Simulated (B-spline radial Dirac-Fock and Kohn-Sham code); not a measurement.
What relativity does to the binding energies of Am⁷⁴⁺

System: americium as Am⁷⁴⁺, [Ar] 3d3.

Both columns are ΔSCF binding energies of the configuration average from a radial B-spline solver: non-relativistic Hartree-Fock with a point nucleus, and Dirac-Fock with a finite nucleus and the Coulomb interaction alone, averaged over the two j levels with weights 2j+1.

```
shell  Hartree-Fock (eV)  Dirac-Fock (eV)  shift (eV)  shift (%)
   1s           113995.5         131996.3   +18000.85     +15.79
   2s            24768.0          29939.5    +5171.51     +20.88
   2p            24197.0          26092.1    +1895.17      +7.83
   3s             9959.4          11509.6    +1550.19     +15.57
   3p             9704.5          10381.7     +677.28      +6.98
   3d             9339.3           9435.1      +95.78      +1.03
```

Relativity binds 1s, 2s, 2p, 3s, 3p, 3d more strongly, among those listed most of all 2s in relative terms.

Values without a named source are computed, but for edge energies of neutral atoms, which are taken from tables.
